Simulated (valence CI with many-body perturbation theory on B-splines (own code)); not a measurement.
## E1 line list for No95+

Method: configuration interaction combined with many-body perturbation theory (CI+MBPT): five valence electrons over a frozen Dirac-Fock core [He], a basis of 9 s, 9 p, 8 d, 6 f, 3 g, 1 h functions for each j, with the one-electron correlation potential Σ1, the two-electron term Σ2, the three-electron term Σ3, Breit, model QED; selected CI, second order for the rest (own B-spline code, finite nucleus).

The last digits are not significant, and no measured levels were compared; by estimate large intervals hold to a few tenths of a per cent, small ones and those within an open d or f shell to about a per cent. Among the levels kept, up to 1500 cm⁻¹ of a level comes from second order outside the variational space, and about a tenth of that is noise between levels of different J, which matters for small intervals.

Lines 101 to 150 of 262 in falling wavelength, among levels below 211370 × 10³ cm⁻¹, chosen from the strongest by gf and those to the six lowest levels. Wavelengths and rates use the calculated energies. Electric multipoles are in the length gauge, E1 and E2 with the static RPA response of the core. Weak lines are less certain than strong ones. Lines between different terms over intervals too small for the method are left out, as are lines whose strength nearly cancels. The highest levels of a list are the least certain.

Levels are named by their leading jj configuration (3d3/2^4 stands for four electrons in 3d with j = 3/2), which in mixed levels can hold well under half, so a name can repeat and another be missing. Letters in brackets count levels of one name in rising energy.

| λ vac (Å) | Upper | Lower | A (s⁻¹) | S (a.u.) |
| --- | --- | --- | --- | --- |
| 1.678 | (2p1/2 2p3/2^4) J=1/2 | (2s 2p1/2 2p3/2^3) J=3/2 [b] | 7.91e+14 | 3.68e-03 |
| 1.678 | (2p1/2 2p3/2^4) J=1/2 | (2s 2p1/2 2p3/2^3) J=1/2 | 3.89e+14 | 1.81e-03 |
| 1.675 | (2s 2p1/2^2 2p3/2 3d3/2) J=3/2 [b] | (2s^2 2p1/2^2 3d3/2) J=3/2 | 3.96e+14 | 3.68e-03 |
| 1.675 | (2s 2p1/2^2 2p3/2 3p1/2) J=1/2 | (2s^2 2p1/2^2 3p1/2) J=1/2 | 4.21e+14 | 1.95e-03 |
| 1.675 | (2s 2p1/2^2 2p3/2 3p1/2) J=3/2 [b] | (2s^2 2p1/2^2 3p1/2) J=1/2 | 4.00e+14 | 3.71e-03 |
| 1.675 | (2s 2p1/2^2 2p3/2 3s) J=1/2 | (2s^2 2p1/2^2 3s) J=1/2 | 4.16e+14 | 1.93e-03 |
| 1.674 | (2s 2p1/2^2 2p3/2 3d3/2) J=5/2 [b] | (2s^2 2p1/2^2 3d3/2) J=3/2 | 4.37e+14 | 6.08e-03 |
| 1.674 | (2s 2p3/2^4) J=1/2 | (2s^2 2p3/2^3) J=3/2 | 6.02e+14 | 2.79e-03 |
| 1.671 | (2s 2p1/2^2 2p3/2 3p3/2) J=3/2 [b] | (2s^2 2p1/2^2 3p3/2) J=3/2 | 3.85e+14 | 3.55e-03 |
| 1.671 | (2s 2p1/2^2 2p3/2 3d3/2) J=1/2 [b] | (2s^2 2p1/2^2 3d3/2) J=3/2 | 3.97e+14 | 1.83e-03 |
| 1.670 | (2s 2p1/2^2 2p3/2 3s) J=3/2 [b] | (2s^2 2p1/2^2 3s) J=1/2 | 3.71e+14 | 3.41e-03 |
| 1.669 | (2s 2p1/2^2 2p3/2 3p3/2) J=1/2 [b] | (2s^2 2p1/2^2 3p3/2) J=3/2 | 3.41e+14 | 1.56e-03 |
| 1.667 | (2s 2p1/2^2 2p3/2^2) J=1/2 | (2s^2 2p1/2^2 2p3/2) J=3/2 | 3.10e+14 | 1.42e-03 |
| 1.666 | (2s 2p1/2^2 2p3/2^2) J=3/2 | (2s^2 2p1/2^2 2p3/2) J=3/2 | 6.02e+14 | 5.50e-03 |
| 1.659 | (2s 2p1/2 2p3/2^3) J=3/2 [b] | (2s^2 2p1/2 2p3/2^2) J=5/2 | 4.91e+14 | 4.43e-03 |
| 1.655 | (2s 2p1/2 2p3/2^3) J=1/2 | (2s^2 2p1/2 2p3/2^2) J=3/2 | 5.16e+14 | 2.31e-03 |
| 1.655 | (2s 2p1/2 2p3/2^3) J=3/2 [b] | (2s^2 2p1/2 2p3/2^2) J=3/2 | 2.72e+13 | 2.43e-04 |
| 1.642 | (2p1/2^2 2p3/2^3) J=3/2 | (2s 2p1/2^2 2p3/2^2) J=5/2 | 1.57e+14 | 1.37e-03 |
| 1.579 | (2s^2 2p1/2^2 4p1/2) J=1/2 | (2s^2 2p1/2^2 3s) J=1/2 | 3.67e+14 | 1.43e-03 |
| 1.451 | (2s^2 2p1/2^2 4d3/2) J=3/2 | (2s^2 2p1/2^2 3p1/2) J=1/2 | 3.83e+14 | 2.31e-03 |
| 1.430 | (2s^2 2p1/2^2 4p3/2) J=3/2 | (2s^2 2p1/2^2 3s) J=1/2 | 1.04e+14 | 6.01e-04 |
| 1.374 | (2s^2 2p1/2^2 3p1/2) J=1/2 | (2s 2p1/2^2 2p3/2^2) J=1/2 | 3.03e+10 | 7.77e-08 |
| 1.109 | (2s^2 2p1/2^2 3p3/2) J=3/2 | (2s 2p1/2^2 2p3/2^2) J=5/2 | 1.04e+11 | 2.80e-07 |
| 1.042 | (2s^2 2p1/2^2 3d3/2) J=3/2 | (2s^2 2p1/2 2p3/2^2) J=3/2 | 2.56e+10 | 5.73e-08 |
| 0.8856 | (2s 2p1/2 2p3/2^3) J=3/2 [a] | (2s^2 2p1/2^2 2p3/2) J=3/2 | 1.01e+11 | 1.39e-07 |
| 0.8752 | (2s 2p1/2 2p3/2^3) J=1/2 | (2s^2 2p1/2^2 2p3/2) J=3/2 | 4.56e+11 | 3.02e-07 |
| 0.8751 | (2s 2p1/2 2p3/2^3) J=3/2 [b] | (2s^2 2p1/2^2 2p3/2) J=3/2 | 2.63e+11 | 3.49e-07 |
| 0.8714 | (2s 2p3/2^4) J=1/2 | (2s^2 2p1/2 2p3/2^2) J=3/2 | 6.07e+11 | 3.97e-07 |
| 0.7878 | (2s^2 2p1/2 2p3/2 3p1/2) J=3/2 [a] | (2s 2p1/2^2 2p3/2^2) J=1/2 | 1.87e+11 | 1.81e-07 |
| 0.7829 | (2s^2 2p1/2 2p3/2 3p1/2) J=3/2 [b] | (2s 2p1/2^2 2p3/2^2) J=1/2 | 2.62e+12 | 2.48e-06 |
| 0.7792 | (2s^2 2p1/2 2p3/2 3p1/2) J=3/2 [a] | (2s 2p1/2^2 2p3/2^2) J=5/2 | 1.83e+11 | 1.71e-07 |
| 0.7788 | (2s^2 2p1/2 2p3/2 3p1/2) J=5/2 | (2s 2p1/2^2 2p3/2^2) J=5/2 | 5.82e+11 | 8.14e-07 |
| 0.7745 | (2s^2 2p1/2 2p3/2 3p1/2) J=3/2 [b] | (2s 2p1/2^2 2p3/2^2) J=5/2 | 3.40e+12 | 3.12e-06 |
| 0.7682 | (2s 2p1/2^2 2p3/2 3s) J=3/2 [a] | (2s 2p1/2^2 2p3/2^2) J=1/2 | 4.24e+14 | 3.80e-04 |
| 0.7648 | (2s^2 2p1/2 2p3/2 3s) J=3/2 [a] | (2s^2 2p1/2 2p3/2^2) J=1/2 | 2.21e+12 | 1.95e-06 |
| 0.7641 | (2s^2 2p1/2 2p3/2 3s) J=1/2 | (2s^2 2p1/2 2p3/2^2) J=1/2 | 4.34e+14 | 1.91e-04 |
| 0.7635 | (2s^2 2p1/2 2p3/2 3s) J=3/2 [b] | (2s^2 2p1/2 2p3/2^2) J=1/2 | 4.31e+14 | 3.79e-04 |
| 0.7633 | (2s 2p1/2^2 2p3/2 3s) J=1/2 | (2s 2p1/2^2 2p3/2^2) J=3/2 | 1.07e+15 | 4.71e-04 |
| 0.7632 | (2s 2p1/2^2 2p3/2 3s) J=1/2 | (2s 2p1/2^2 2p3/2^2) J=1/2 | 4.43e+14 | 1.94e-04 |
| 0.7623 | (2s 2p1/2^2 2p3/2 3s) J=3/2 [b] | (2s 2p1/2^2 2p3/2^2) J=3/2 | 5.70e+14 | 4.99e-04 |
| 0.7623 | (2s 2p1/2^2 2p3/2 3s) J=5/2 | (2s 2p1/2^2 2p3/2^2) J=5/2 | 6.09e+14 | 7.98e-04 |
| 0.7622 | (2s 2p1/2^2 2p3/2 3s) J=3/2 [b] | (2s 2p1/2^2 2p3/2^2) J=1/2 | 9.91e+10 | 8.66e-08 |
| 0.7615 | (2s^2 2p1/2^2 3s) J=1/2 | (2s^2 2p1/2^2 2p3/2) J=3/2 | 1.29e+15 | 5.60e-04 |
| 0.7603 | (2s^2 2p1/2 2p3/2 3s) J=3/2 [a] | (2s^2 2p1/2 2p3/2^2) J=5/2 | 1.06e+14 | 9.23e-05 |
| 0.7600 | (2s 2p1/2^2 2p3/2 3s) J=3/2 [a] | (2s 2p1/2^2 2p3/2^2) J=5/2 | 9.70e+14 | 8.41e-04 |
| 0.7597 | (2s^2 2p1/2 2p3/2 3s) J=5/2 | (2s^2 2p1/2 2p3/2^2) J=5/2 | 6.07e+14 | 7.88e-04 |
| 0.7595 | (2s^2 2p1/2 2p3/2 3s) J=3/2 [a] | (2s^2 2p1/2 2p3/2^2) J=3/2 | 5.50e+14 | 4.75e-04 |
| 0.7591 | (2s^2 2p1/2 2p3/2 3s) J=3/2 [b] | (2s^2 2p1/2 2p3/2^2) J=5/2 | 9.33e+14 | 8.05e-04 |
| 0.7589 | (2s^2 2p1/2 2p3/2 3s) J=5/2 | (2s^2 2p1/2 2p3/2^2) J=3/2 | 4.31e+13 | 5.58e-05 |
| 0.7588 | (2s^2 2p1/2 2p3/2 3s) J=1/2 | (2s^2 2p1/2 2p3/2^2) J=3/2 | 1.08e+15 | 4.65e-04 |

Run time: the calculation behind this took 2.4 min of wall time on one thread of Arm Neoverse V2. The host was shared with other jobs, which can slow a run.
